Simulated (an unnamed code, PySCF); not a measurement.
F6Se, charge -1, doublet, at a GFN2-xTB geometry (a state made from the parent by changing its charge; the spin is typed, not shown lowest) (a gas-phase anion, which may not be bound at this level). Base run: CASSCF(3,4)/STO-3G run with PySCF.

The PySCF input:
```python
from pyscf import gto, scf, mcscf
import numpy

mol = gto.Mole()
mol.atom = '''
    F     1.25222496   -0.43579553   -1.61931583
    Se   -0.05072944   -0.05933990   -0.08320264
    F     1.36359733   -0.50705131    0.89387606
    F    -0.73938087   -1.86019630    0.61086373
    F    -1.64766740    0.96855161   -0.85280055
    F     0.70427999    1.54631234   -0.16858519
    F    -0.74140946    0.51235213    1.45028288
'''
mol.basis = 'sto-3g'
mol.charge = -1
mol.spin = 1
mol.verbose = 4
mol.build()

mf = scf.ROHF(mol)
mf.kernel()
mc = mcscf.CASSCF(mf, 4, 3)
mc.fix_spin_(ss=0.75)
mc.kernel()
occ = numpy.linalg.eigvalsh(mc.fcisolver.make_rdm1(mc.ci, mc.ncas, mc.nelecas))[::-1]
ss = mc.fcisolver.spin_square(mc.ci, mc.ncas, mc.nelecas)[0]
print('natural occupations', occ.round(4), ' <S^2>', round(ss, 4))
```

Programs used: unnamed code, PySCF; a row that names a program was run with it.

Variants of this job, named by their change:

| change | ΔE vs base (kcal/mol) | natural occupations | <S^2> of the state |
|---|---|---|---|
| base | 0.000 | 1.84 1.00 0.15 0.01 | 0.75 |
| code = unnamed | 0.013 | - | - |
| solver = newton | 0.000 | 1.84 1.00 0.15 0.01 | 0.75 |
| active space = 7 electrons, 7 orbitals | -51.10 | 1.97 1.86 1.85 1.00 0.15 0.15 0.03 | 0.75 |
| fix_spin_ = off | 0.000 | 1.84 1.00 0.15 0.01 | 0.75 |
| active space = 9 electrons, 8 orbitals | ? | ? | 0.75 |
| correction = SC-NEVPT2 | -61.09 | 1.84 1.00 0.15 0.01 | 0.75 |
| active space = 5 electrons, 6 orbitals | ? | ? | 0.75 |
| state_average = 2 states | 0.472 | - | - |
| code = unnamed; correction = SC-NEVPT2, all electrons | -61.06 | - | - |
| orbitals = fixed (CASCI) | ? | ? | 0.75 |

**Question.** Fill in the missing entries.

**Answer.** 
- active space = 9 electrons, 8 orbitals, ΔE vs base (kcal/mol): -64.6
- active space = 9 electrons, 8 orbitals, natural occupations: 1.97 1.97 1.85 1.84 1.00 0.16 0.15 0.05
- active space = 5 electrons, 6 orbitals, ΔE vs base (kcal/mol): -37.12
- active space = 5 electrons, 6 orbitals, natural occupations: 1.86 1.86 1.00 0.14 0.14 0.00
- orbitals = fixed (CASCI), ΔE vs base (kcal/mol): 15.35
- orbitals = fixed (CASCI), natural occupations: 1.90 1.00 0.09 0.01

Active orbitals are taken around the Fermi level unless the row says otherwise; CASSCF can end in different local minima, and two programs can end on different orbitals. State-averaged rows give the lowest state.

Open shells are given as the SCF converged; they aren't shown to be the lowest states, and a large step between rows can be another state.

A gas-phase anion may not be bound at this level; its values then depend on the basis.
